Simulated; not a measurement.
Consider the formal exchange of groups at the Al–C bond: `[CH3][Al]([OH])[C](=N)Cl` + `CON` → `[CH3][Al]([NH2])[OH]` + `COC(=N)Cl`.

Computed with an electronic-structure code on PBE0-D4/def2-TZVP structures; ΔE is electronic, products minus reactants. CCSD(T)/CBS is the MP2 limit (def2-TZVPP, def2-QZVPP) plus CCSD(T) − MP2 in def2-TZVPP, frozen cores. This one scheme is used for every species. Functionals use def2-TZVPP. Each species was taken in one conformer, which may not be the lowest.

`[CH3][Al]([OH])[C](=N)Cl`:

Z-matrix (Å, degrees):
```
C
Al 1 1.930
H 1 1.094 2 110.9
H 1 1.094 2 110.9 3 -118.1
H 1 1.092 2 111.8 3 121.0
O 2 1.691 1 122.7 3 -120.6
C 2 1.988 1 123.2 3 59.4
H 6 0.958 2 120.3 1 180.0
N 7 1.251 2 122.4 1 180.0
Cl 7 1.805 2 116.0 1 -0.0
H 9 1.022 7 115.1 2 180.0
```

`CON`:

Cartesian coordinates in Å:
```
C 0.552 0.260 -0.823
O -0.336 -0.621 -0.181
N -0.600 -0.130 1.122
H 1.504 0.332 -0.287
H 0.123 1.264 -0.918
H 0.723 -0.158 -1.817
H -1.612 -0.049 1.165
H -0.353 -0.899 1.740
```

`[CH3][Al]([NH2])[OH]`:

```xyz
10

C    -0.504    1.466   -0.579
Al    0.241   -0.107    0.280
N    -0.183   -1.744   -0.244
O     1.324    0.123    1.571
H     0.289    2.136   -0.924
H    -1.118    2.040    0.121
H    -1.129    1.214   -1.440
H    -0.816   -1.944   -1.002
H     0.157   -2.604    0.153
H     1.739   -0.581    2.064
```

`COC(=N)Cl`:

```xyz
9

C     0.884   -0.761    0.149
O     0.545    0.363   -0.645
C    -0.655    0.906   -0.413
N    -1.558    0.596    0.397
Cl   -0.867    2.249   -1.475
H     1.878   -1.062   -0.174
H     0.181   -1.583   -0.015
H     0.908   -0.498    1.210
H    -1.315   -0.210    0.966
```

```
             level  ΔE (kJ/mol)
         r2SCAN-D4       -261.7
         CAM-B3LYP       -263.0
     CCSD/def2-SVP       -251.5
CCSD(T)/def2-TZVPP       -258.6
```

Q: What does CCSD(T)/CBS give? (Estimate.)

A: the program gave: -261.2 kJ/mol. The listed levels differ from it by -0.5, -1.8, 9.7, 2.6 kJ/mol.

Largest T1 diagnostic among the species: 0.013.

From BLYP to BHLYP (50 % exact exchange), in def2-TZVPP and without D4, ΔE moves by −29.8 kJ/mol. Leaving LDA and LC-ωPBE aside and taking each functional with its dispersion term where it has one, the values, not all of them listed here, spread over 34.3 kJ/mol, from PBE-QIDH to BLYP-D4. LDA lies −25.7 kJ/mol from PBE without D4. At CCSD(T), def2-SVP lies +12.4 kJ/mol from the extrapolated value and def2-TZVPP +2.6 kJ/mol.

CCSD(T)/CBS has its own doubt, a few kJ/mol and more with outer-core shells, so smaller differences from it don't rank the levels.

Wall-clock times of runs on species here (8 to 11 atoms): BLYP-D4/def2-TZVPP single point (4 runs), 1.5 to 4 s each on 2 to 4 threads; PBE0-D4/def2-TZVPP single point (4 runs), 1.9 to 6.5 s each on 2 to 4 threads; CCSD(T)/def2-SVP single point (4 runs), 1.7 to 9 s each on 2 to 4 threads; CCSD(T)/def2-QZVPP single point, 11 s on one NVIDIA H100 GPU, with 2 threads; MP2/def2-QZVPP single point (3 runs), 17 to 46 s each on 2 to 4 threads; PBE0-D4/def2-TZVP vibrational analysis (4 runs), 54 s to 3.8 min each on 2 to 4 threads. They ran on AMD EPYC 7R13 or Arm Neoverse V1 (where recorded). Some hosts and some GPUs were shared, and the program was a development build.
